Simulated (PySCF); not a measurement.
In(H)2(OH)(OH2) (H5InO2), SMILES O.[OH][InH2] (of its parts, which are bonded in the computed structure), neutral, multiplicity 1. Atoms are numbered in the order given.

```xyz
8

In     0.4257    -0.2174    -0.1366
H      0.7582    -1.6940     0.6917
H      1.3859     0.9528    -0.9624
O     -1.5828    -0.0054    -0.6951
H     -2.1107    -0.8146    -0.6783
O     -0.7651     1.1556     1.3967
H     -1.4753     0.8976     0.7283
H     -0.6363     2.1102     1.2989
```

Coordinates come from a B3LYP-D3(BJ)/def2-SVP optimisation. The def2 effective core potentials stand for the cores of In; spin–orbit coupling is left out.

Computed with B3LYP/def2-TZVPD (PySCF).

The molecule is in vacuum.

```yaml
total_energy: -343.74795 hartree
highest_occupied_level: -7.74 eV
lowest_empty_level: -1.04 eV
orbital_gap: 6.70 eV
dipole_moment: 0.72 D
quadrupole, principal values (traceless, Buckingham form, about the centre of nuclear charge): -8.46, -1.07, 9.52 D·Å
mean_static_polarisability: 54.0 bohr³ (8.00 Å³)
polarisability_principal_values: 49.1, 55.8, 57.1 bohr³
```
